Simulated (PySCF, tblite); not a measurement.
Isomers of CH12OSi4. Level: GFN2-xTB in tblite, geometry and Hessian alike; calculated harmonic values, unscaled, isolated species. This tight-binding method is rough: wavenumbers can miss measured ones by several per cent, in bad cases by 10 to 20. Modes of hydrogen on silicon can be 10 to 20 % off. One conformer each.

Electronic energies: PBE0/pcSseg-1 single points on the GFN2-xTB geometries (PySCF, gas phase).

```
                           SMILES  electronic energy, lowest = 0 (kJ/mol)
   O[SiH2]C([SiH3])([SiH3])[SiH3]                                    65.5
    C[Si@@H]([SiH3])[SiH2]O[SiH3]                                     4.0
       C[SiH2][SiH2][SiH2]O[SiH3]                                     0.0
[SiH3]O[C@@H]([SiH3])[SiH2][SiH3]                                   207.9
      CO[SiH2][SiH]([SiH3])[SiH3]                                   142.9
   [SiH3]OC([SiH3])([SiH3])[SiH3]                                   230.8
    C[Si@H](O)[SiH]([SiH3])[SiH3]                                    50.6
     C[SiH2][Si@H](O)[SiH2][SiH3]                                    78.8
       O[SiH2][SiH2]C[SiH2][SiH3]                                    90.8
```

**Question.** How do GFN2-xTB zero-point energies change the relative energies?

**Answer.** 
```json
{"SMILES": "C[SiH2][SiH2][SiH2]O[SiH3]", "ZPE (kJ/mol)": "297.3", "of it from modes above 1550 cm⁻¹": "172.6", "electronic (kJ/mol)": "0.0", "with ZPE, lowest = 0 (kJ/mol)": "0.0", "lowest mode (cm⁻¹)": "15i", "rings": "0"}
{"SMILES": "C[Si@@H]([SiH3])[SiH2]O[SiH3]", "ZPE (kJ/mol)": "297.0", "of it from modes above 1550 cm⁻¹": "172.9", "electronic (kJ/mol)": "4.0", "with ZPE, lowest = 0 (kJ/mol)": "3.7", "lowest mode (cm⁻¹)": "15", "rings": "0"}
{"SMILES": "C[Si@H](O)[SiH]([SiH3])[SiH3]", "ZPE (kJ/mol)": "300.5", "of it from modes above 1550 cm⁻¹": "180.5", "electronic (kJ/mol)": "50.6", "with ZPE, lowest = 0 (kJ/mol)": "53.8", "lowest mode (cm⁻¹)": "16", "rings": "0"}
{"SMILES": "O[SiH2]C([SiH3])([SiH3])[SiH3]", "ZPE (kJ/mol)": "284.3", "of it from modes above 1550 cm⁻¹": "168.1", "electronic (kJ/mol)": "65.5", "with ZPE, lowest = 0 (kJ/mol)": "52.5", "lowest mode (cm⁻¹)": "57", "rings": "0"}
{"SMILES": "C[SiH2][Si@H](O)[SiH2][SiH3]", "ZPE (kJ/mol)": "301.9", "of it from modes above 1550 cm⁻¹": "180.5", "electronic (kJ/mol)": "78.8", "with ZPE, lowest = 0 (kJ/mol)": "83.4", "lowest mode (cm⁻¹)": "18", "rings": "0"}
{"SMILES": "O[SiH2][SiH2]C[SiH2][SiH3]", "ZPE (kJ/mol)": "295.8", "of it from modes above 1550 cm⁻¹": "175.2", "electronic (kJ/mol)": "90.8", "with ZPE, lowest = 0 (kJ/mol)": "89.3", "lowest mode (cm⁻¹)": "16", "rings": "0"}
{"SMILES": "CO[SiH2][SiH]([SiH3])[SiH3]", "ZPE (kJ/mol)": "297.2", "of it from modes above 1550 cm⁻¹": "170.5", "electronic (kJ/mol)": "142.9", "with ZPE, lowest = 0 (kJ/mol)": "142.8", "lowest mode (cm⁻¹)": "13", "rings": "0"}
{"SMILES": "[SiH3]O[C@@H]([SiH3])[SiH2][SiH3]", "ZPE (kJ/mol)": "284.8", "of it from modes above 1550 cm⁻¹": "164.1", "electronic (kJ/mol)": "207.9", "with ZPE, lowest = 0 (kJ/mol)": "195.4", "lowest mode (cm⁻¹)": "2i", "rings": "0"}
{"SMILES": "[SiH3]OC([SiH3])([SiH3])[SiH3]", "ZPE (kJ/mol)": "278.4", "of it from modes above 1550 cm⁻¹": "161.9", "electronic (kJ/mol)": "230.8", "with ZPE, lowest = 0 (kJ/mol)": "212.0", "lowest mode (cm⁻¹)": "3", "rings": "0"}
```

The zero-point energies span 23.5 kJ/mol, from `[SiH3]OC([SiH3])([SiH3])[SiH3]` to `C[SiH2][Si@H](O)[SiH2][SiH3]`. Slightly imaginary modes are left out of the zero-point energy: `C[SiH2][SiH2][SiH2]O[SiH3]` 15.4i, 7.4i cm⁻¹ and `[SiH3]O[C@@H]([SiH3])[SiH2][SiH3]` 2.1i cm⁻¹. The lowest isomer stays, but the order above it changes.

**Question.** And how do the electronic energies of GFN2-xTB itself compare?

**Answer.** `C[SiH2][SiH2][SiH2]O[SiH3]` 2.4; `C[Si@@H]([SiH3])[SiH2]O[SiH3]` 0.0; `C[Si@H](O)[SiH]([SiH3])[SiH3]` 210.7; `O[SiH2]C([SiH3])([SiH3])[SiH3]` 139.6; `C[SiH2][Si@H](O)[SiH2][SiH3]` 213.0; `O[SiH2][SiH2]C[SiH2][SiH3]` 186.8; `CO[SiH2][SiH]([SiH3])[SiH3]` 200.4; `[SiH3]O[C@@H]([SiH3])[SiH2][SiH3]` 139.6; `[SiH3]OC([SiH3])([SiH3])[SiH3]` 120.0 kJ/mol, lowest = 0. Against the energies above, taken from the same isomer `C[SiH2][SiH2][SiH2]O[SiH3]`, the largest difference is 157.7 kJ/mol.

Wall-clock times with 18 atoms in the input: PBE0/pcSseg-1 NMR shielding in PySCF (9 runs), 27 s to 1.9 min each. They ran on one thread of various Arm Neoverse and Intel Xeon processors. The hosts were shared with other jobs, which can slow a run.
